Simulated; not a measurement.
Reactions of C2H9GeN, SMILES `C[NH][GeH2][CH3]`.

Calculated with an electronic-structure code (gas phase, PBE0-D4/def2-TZVP geometries, no zero-point term in ΔE). CCSD(T)/CBS is the MP2 limit (def2-TZVPP, def2-QZVPP) plus CCSD(T) − MP2 in def2-TZVPP, frozen cores. This one scheme is used for every species. Functionals use def2-TZVPP. B3LYP here is the variant with VWN-RPA as its local correlation; programs differ in this. For Ge outer-core shells are correlated without core-valence functions, which leaves a few kJ/mol of doubt a bond. Scalar relativity is left out up to krypton. One conformer a species, not always the lowest.

```csv
reaction,B3LYP-D4 (eV)
`C[NH][GeH2][CH3]` + `C=C(N)N` → `C=C(N)NC` + `C[NH][GeH3]`,0.66
`C[NH][GeH2][CH3]` + `N=CO` → `[CH3][GeH2]/[N]=C\O` + CH₃NH₂,0.02
`C[NH][GeH2][CH3]` + `O[SiH2][SiH2]Cl` → `CO[SiH2][SiH2]Cl` + `C[NH][GeH3]`,0.83
`C[NH][GeH2][CH3]` + `C[SiH2][AlH][OH]` → `C[NH][GeH3]` + `C[SiH2][Al]([CH3])[OH]`,-0.14
`C[NH][GeH2][CH3]` + `CC(C)S[SiH3]` → `C[NH][GeH2][SiH3]` + `CSC(C)C`,0.79
`C[NH][GeH2][CH3]` + `C=NCS[SiH3]` → `C=[N][GeH2][CH3]` + `CNCS[SiH3]`,-0.01
`C[NH][GeH2][CH3]` + `N#[C][AlH2]` → `[CH3][GeH2][AlH][C]#N` + CH₃NH₂,-0.29
`C[NH][GeH2][CH3]` + `C[SiH2]O` → `C[SiH2][O][GeH2][CH3]` + CH₃NH₂,-0.50
```

Give the CCSD(T)/CBS values in the same order. (An estimate is asked.)

Computed: 0.72, 0.02, 0.93, -0.11, 0.86, 0.02, -0.27, -0.46 eV.

Largest T1 diagnostic: 0.014, for `N=CO`.

Wall-clock times of runs on species here (5 to 15 atoms): PBE0-D4/def2-TZVPP single point (21 runs), 0.85 to 6 s each on 2 to 4 threads, plus one NVIDIA H100 GPU for 2 of the runs; PBE0-D4/def2-TZVP vibrational analysis (14 runs), 23 s to 4.7 min each on 2 to 4 threads. They ran on various AMD EPYC, Arm Neoverse and Intel Xeon processors (where recorded). Some hosts and some GPUs were shared with other jobs. The program was a development build.
